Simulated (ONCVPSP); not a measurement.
# Pseudopotential generation for radium: ONCV, PBEsol, non-relativistic.

```
Element                 : Ra
Generator               : ONCVPSP 4.0.1
Type                    : optimised norm-conserving Vanderbilt (ONCV)
Functional              : PBEsol
Relativity              : non-relativistic
Frozen core             : [Rn]
Valence charge          : 2
Reference configuration : 7s2
Partial waves           : 7s: rc 4.00 bohr, ncon 4, nbas 7, qcut 1.4 1/bohr, 1 projector; p scattering state at 0.06 Ha: rc 3.85 bohr, ncon 4, nbas 8, qcut 2 1/bohr, 1 projector; d scattering state at 0.25 Ha: rc 3.35 bohr, ncon 4, nbas 7, qcut 3 1/bohr, 2 projectors, debl 3.1 Ha
Local potential         : polynomial inside 2.50 bohr (lpopt 5, dvloc0 3 Ha)
Core correction         : none
```

In the p channel the program set the typed energies aside and used 0.050 Ha. In the d channel the program set the typed energies aside and used 0.050, 3.150 Ha.

All-electron outer shells of the reference configuration (PBEsol, non-relativistic, ld1.x):

```csv
shell,level (eV),outermost node (bohr),outermost maximum (bohr)
7s,-3.01,2.24,4.58
```

Results:

| Item | Value |
| --- | --- |
| Cutoffs needed | 0.9 Ha and 2.3 Ha (the cutoffs (Ha) at which the residual kinetic energy of the hardest occupied pseudo-wave falls to 1 and 0.1 mHa per electron) The cutoffs count occupied waves only; projector 1 of the p channel, the hardest unoccupied one, needs 10 Ha at the loose tolerance. |
| Ghost test | no bound ghost flagged; GHOST(+) flagged for s at 3.1 eV, p at 7.6 eV |
| Configuration tests | 1 of 4 tests not solved or not reliable |

Generation and tests took about 3.9 s on one core of a shared server CPU.
